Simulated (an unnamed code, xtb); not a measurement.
BGeH5Si: which of two structures lies lower

Structure I is a singlet given by its coordinates and structure II is a singlet given by its coordinates. Both are isolated molecules in the gas phase, relaxed with PBE0-D3(BJ)/def2-SVP.

I (Å):

```
atom    x (Å)    y (Å)    z (Å)
   B  -0.5523   0.4858   2.2457
  Ge  -0.6749   1.3427   0.4356
  Si  -1.0104  -1.1665   1.2988
   H  -0.5563   0.8573   3.3876
   H   0.6033   0.7390   1.6310
   H  -0.0796  -2.3053   1.0307
   H  -2.4260  -1.6363   1.2597
   H  -0.8494  -0.4662  -0.1670
```

Close contacts (Å): B1–Ge2 2.01, B1–Si3 1.96, Ge2–Si3 2.67, B1–H4 1.20, B1–H5 1.33, Ge2–H5 1.85, Ge2–H8 1.91, Si3–H6 1.50, Si3–H7 1.49, Si3–H8 1.63.

II (Å):

```yaml
atoms:
  - { symbol: B, position_ang: [-1.2917, -0.6638, 0.4812] }
  - { symbol: Ge, position_ang: [-0.3706, 0.8167, -0.3189] }
  - { symbol: Si, position_ang: [-0.2115, -0.2999, 2.2191] }
  - { symbol: H, position_ang: [0.4821, -1.5976, 2.4742] }
  - { symbol: H, position_ang: [0.8781, 0.7398, 2.1347] }
  - { symbol: H, position_ang: [-1.0533, 0.0889, 3.3912] }
  - { symbol: H, position_ang: [-1.8951, -1.7038, 0.5334] }
  - { symbol: H, position_ang: [-2.0546, 0.3882, 0.3038] }
```

Close contacts (Å): B1–Ge2 1.92, B1–Si3 2.08, Ge2–Si3 2.78, B1–H7 1.20, B1–H8 1.31, Ge2–H8 1.85, Si3–H4 1.49, Si3–H5 1.51, Si3–H6 1.49.

Task: Which of the two would you expect CCSD(T)/def2-TZVP electronic energies to favour?

Result: Structure II; the calculation gives E(II) − E(I) = −1.80 kcal/mol.

How the difference moves with the method:

```
               level              geometry  E(II) − E(I) (kcal/mol)  departure from the last row (kcal/mol)  job, with rough time for the two
PBE0-D3(BJ)/def2-SVP  PBE0-D3(BJ)/def2-SVP                     +0.08                                   +1.87                optimisation, 62 s
        HF/def2-TZVP  PBE0-D3(BJ)/def2-SVP                     −2.96                                   −1.16           part of the CCSD(T) run
       MP2/def2-TZVP  PBE0-D3(BJ)/def2-SVP                     −1.84                                   −0.04           part of the CCSD(T) run
   CCSD(T)/def2-TZVP  PBE0-D3(BJ)/def2-SVP                     −1.80                                                        single point, 33 s
```

PBE0-D3(BJ)/def2-SVP finds them nearly level. The largest departure from CCSD(T)/def2-TZVP is that of PBE0-D3(BJ)/def2-SVP, 1.87 kcal/mol. Levels run at GFN2-xTB geometries aren't shown.

With harmonic frequencies from PBE0-D3(BJ)/def2-SVP (ideal gas, rigid rotor, one conformer each, 298.15 K, 1 atm): on the last row, ΔE + ΔZPE = −1.73, ΔH = −1.34, ΔG = −2.32 kcal/mol.

The correlated steps freeze 15 core orbitals; the filled d shell of Ge is correlated, in a basis made for valence electrons. Codes used: unnamed code; the last row on 2 threads of Arm Neoverse V2 on a shared host.
